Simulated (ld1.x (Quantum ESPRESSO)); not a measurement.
## Plane-wave convergence, TM semilocal potential for Pa (Z = 91)

ld1.x (Quantum ESPRESSO) 7.5 input, shortened:

```
&input
   title='Pa', zed=91., rel=1, dft='PBE', iswitch=3,
   config='[Rn] 5f2 6d1 7s0 7p0'
 /
 &inputp
   pseudotype=1, tm=.true., lloc=2,
   nlcc=.false.
 /
4
7S  1  0   0.00   0.00  3.35  3.35  0.0
7P  2  1   0.00   0.00  4.20  4.20  0.0
5F  4  3   2.00   0.00  1.10  1.10  0.0
6D  3  2   1.00   0.00  2.55  2.55  0.0
 &test
   configts(1)='5f2 6d1 7s0 7p0'
 /
```

The pseudo-atom Hamiltonian at the reference potential is diagonalised in spherical Bessel functions j_l(qr) that vanish at 20 bohr, with q² up to the cutoff. All-electron valence levels (Ry): 7s -1.0751, 7p -0.7343, 5f -1.1080, 6d -1.0289.

Problem. How do the lowest levels (Ry) of each channel move with the cutoff, and are there ghosts?

Solution.

```
cutoff (Ry)     s #1     p #1     f #1     d #1     d #2  Σ f·Δε (mRy)
          8  -1.0743  -0.7342  -0.3869  -1.0257  -0.4005        1444.9
         12  -1.0748  -0.7343  -0.4131  -1.0278  -0.4014        1390.3
         21  -1.0750  -0.7343  -0.4915  -1.0288  -0.4016        1232.6
         30  -1.0751  -0.7343  -0.6160  -1.0289  -0.4016         983.5
         40  -1.0751  -0.7343  -0.7477  -1.0289  -0.4016         720.2
         50  -1.0751  -0.7343  -0.8720  -1.0289  -0.4016         471.6
         70  -1.0751  -0.7343  -1.0105  -1.0289  -0.4016         194.6
         90  -1.0751  -0.7343  -1.0710  -1.0289  -0.4016          73.6
        110  -1.0751  -0.7343  -1.0966  -1.0289  -0.4016          22.3
        160  -1.0751  -0.7343  -1.1075  -1.0289  -0.4016           0.6
        200  -1.0751  -0.7343  -1.1077  -1.0289  -0.4016           0.1
        400  -1.0751  -0.7343  -1.1078  -1.0289  -0.4016           0.0
```

Result: no extra level below or beside the all-electron valence levels (s, p, f, d tested); the semilocal form is local in each channel, so this says nothing of the separable form that plane-wave codes build from it; 10 mRy is reached at 140 Ry and 1 mRy at 160 Ry.

Its largest configuration-test error is +525 meV.

Time and hardware: the run behind this took 1.8 s (wall time) on one thread (processor not recorded).
